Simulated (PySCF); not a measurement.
How methods differ on the fine-structure interval of Cm⁸⁷⁺

Cm⁸⁷⁺ [He] 2s2 2p5 [2p1/2^2 2p3/2^3, M_J = 3/2] → Cm⁸⁷⁺ [He] 2s2 2p5 [2p1/2^1 2p3/2^4, M_J = 1/2], as a difference of total energies. All numbers are calculated (PySCF 2.14, the two-component X2C-1e Hamiltonian, in an uncontracted even-tempered set (16 s from 88 bohr⁻², ratio 2.4; 14 p from 110 bohr⁻², ratio 2.4; 5 d from 380 bohr⁻², ratio 2.6; 4 f from 570 bohr⁻², ratio 2.6)). Correlated levels: nothing frozen; the 26 highest virtual spinors dropped. "Screened" scales the spin-orbit matrix elements by Boettger's factors to mimic the two-electron term; Breit and QED terms are absent.

| method | fine-structure interval (cm⁻¹) |
| --- | --- |
| GHF (screened spin-orbit) | 39356000 |
| GMP2 (screened spin-orbit) | 39359000 |
| GHF (bare spin-orbit) | 40411000 |
